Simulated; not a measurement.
The aim was a calculation of C₄H₅ (SMILES [CH2]C#CC), doublet, geometry from GFN2-xTB with PBE/6-31G*.

The program was given this input:
Input:
```yaml
crystal:
  periodic: [false, false, false]
  atoms:
    - {symbol: C, position_ang: [-0.01669866, -0.14473260, 2.05451619]}
    - {symbol: C, position_ang: [-0.00572650, -0.05021694, 0.70569704]}
    - {symbol: C, position_ang: [0.00420741, 0.03413279, -0.51310411]}
    - {symbol: C, position_ang: [0.01585773, 0.13725248, -1.95067878]}
    - {symbol: H, position_ang: [-0.94506085, -0.19981979, 2.59400011]}
    - {symbol: H, position_ang: [0.90273351, -0.16585290, 2.61141141]}
    - {symbol: H, position_ang: [-0.00059800, 1.18728795, -2.25276024]}
    - {symbol: H, position_ang: [0.91722312, -0.32377874, -2.35724285]}
    - {symbol: H, position_ang: [-0.86013765, -0.35645090, -2.37399048]}
basis:
  gaussian:
    orbitals: 6-31G*
hamiltonian:
  xc: pbe
magnetization: {spin_polarized: true, initial_magnetization: 1}
accuracy: tight
```

It wrote (shortened):

```
Error: YAML parse error: error: line 19 column 1: unknown variant `tight`, expected one of low, medium, high
  --> <input>:19:1
   |
17 |   xc: pbe
18 | magnetization: {spin_polarized: true, initial_magnetization: 1}
19 | accuracy: tight
   | ^ unknown variant `tight`, expected one of low, medium, high
```

Diagnose this run.

accuracy has a value that isn't offered. The program stops before any SCF cycle: `Error: YAML parse error: error: line 19 column 1: unknown variant 'tight', expected one of low, medium, high`. Mend: low, medium or high.
```diff
 magnetization: {spin_polarized: true, initial_magnetization: 1}
-accuracy: tight
```
The mended run converges to -155.10704 Eh.
